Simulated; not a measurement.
Results at the PBE0-D4/def2-TZVP geometry: LUMO energy (PBE0/def2-TZVPP) -0.46 eV; HOMO–LUMO gap (B3LYP/def2-TZVPP) 6.79 eV; ideal-gas entropy at 298 K and 1 bar (rigid rotor, harmonic PBE0-D4/def2-TZVP) 296 J/(mol·K).

(1) Which molecule gave them?
A. `BNC=C`
B. `BN=CC`
C. `B/C=N/C`
D. `CB1CN1`

Answers

(1) B. The others give `CB1CN1`: 0.95, 7.89, 299; `BNC=C`: -0.54, 5.91, 285; `B/C=N/C`: -2.46, 4.53, 299.

B3LYP here is the variant with VWN-RPA as its local correlation; programs differ in this.

Wall-clock times of runs on species here: PBE0-D4/def2-TZVP vibrational analysis (4 runs), 56 s to 2 min each. They ran on 2 to 4 threads of various AMD EPYC and Arm Neoverse processors. Shared hosts; development build.
